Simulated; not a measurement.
Values are calculated unless marked as measured or tabulated.
Species: Am. Configuration: [Xe] 4f14 5d10 5f7 6s1.5 6p6 7s2 7p0.5 (fractional occupations, a model configuration).

Level of theory: scalar-relativistic Kohn-Sham, SOGGA, spin-polarised, spherical densities, point nucleus; open shells are filled with parallel spins first (spin-orbit coupling, left out, can overturn this in heavy ions) (a radial shooting solver on a logarithmic mesh with Libxc functionals).

Energy parts (hartree):
| part | energy |
|---|---|
| total | -30381.7470 |
| kinetic | 36307.3779 |
| electron-nucleus | -77445.7881 |
| Hartree | 11249.3754 |
| exchange-correlation | -492.7122 |

Orbitals (lengths in bohr, moments of r in powers of bohr):
| orbital | occ. | eigenvalue (hartree) | <r^4> | <r> |
|---|---|---|---|---|
| 1s up | 1 | -4616.582 | 1.640e-07 | 0.01299 |
| 1s down | 1 | -4616.581 | 1.640e-07 | 0.01299 |
| 2s up | 1 | -873.9391 | 0.00002212 | 0.05453 |
| 2s down | 1 | -873.9372 | 0.00002212 | 0.05453 |
| 2p up | 3 | -716.8908 | 0.00002090 | 0.05132 |
| 2p down | 3 | -716.8890 | 0.00002090 | 0.05132 |
| 3s up | 1 | -222.9599 | 0.0007795 | 0.1408 |
| 3s down | 1 | -222.9322 | 0.0007793 | 0.1408 |
| 3p up | 3 | -179.7416 | 0.0009558 | 0.1459 |
| 3p down | 3 | -179.7126 | 0.0009556 | 0.1459 |
| 3d up | 5 | -144.2767 | 0.0007409 | 0.1329 |
| 3d down | 5 | -144.2536 | 0.0007407 | 0.1329 |
| 4s up | 1 | -57.90055 | 0.01549 | 0.3039 |
| 4s down | 1 | -57.88086 | 0.01549 | 0.3039 |
| 4p up | 3 | -43.81239 | 0.02193 | 0.3289 |
| 4p down | 3 | -43.79502 | 0.02192 | 0.3289 |
| 4d up | 5 | -30.33988 | 0.02729 | 0.3407 |
| 4d down | 5 | -30.32072 | 0.02724 | 0.3406 |
| 4f up | 7 | -16.29157 | 0.02984 | 0.3339 |
| 4f down | 7 | -16.26322 | 0.02971 | 0.3338 |
| 5s up | 1 | -13.10558 | 0.2691 | 0.6265 |
| 5s down | 1 | -13.01514 | 0.2661 | 0.6248 |
| 5p up | 3 | -8.69272 | 0.4505 | 0.7079 |
| 5p down | 3 | -8.57504 | 0.4440 | 0.7053 |
| 5d up | 5 | -4.23918 | 0.9053 | 0.8261 |
| 5d down | 5 | -4.09357 | 0.8930 | 0.8224 |
| 5f up | 7 | -0.24703 | 10.12 | 1.295 |
| 5f down | 0 | -0.09685 | 19.25 | 1.389 |
| 6s up | 1 | -2.02805 | 6.390 | 1.375 |
| 6s down | 0.5 | -1.87032 | 6.776 | 1.391 |
| 6p up | 3 | -0.97434 | 16.33 | 1.710 |
| 6p down | 3 | -0.85545 | 18.59 | 1.756 |
| 6d up | 0 | -0.10723 | 263.3 | 3.078 |
| 6d down | 0 | -0.06434 | 455.9 | 3.467 |
| 7s up | 1 | -0.18675 | 423.5 | 3.822 |
| 7s down | 1 | -0.16066 | 491.5 | 3.962 |
| 7p up | 0.5 | -0.05788 | 2372 | 5.721 |
| 7p down | 0 | -0.04115 | 2813 | 5.967 |

The highest occupied level is 7p up at -1.575 eV. The configuration is held as typed, so some empty levels lie below it. The density falls to 0.001 e/bohr^3 at r = 5.36 bohr. Spin moment in Bohr magnetons: 8.

The calculation behind this needed 0.42 s on one thread of Arm Neoverse V2. The host was shared with other jobs.
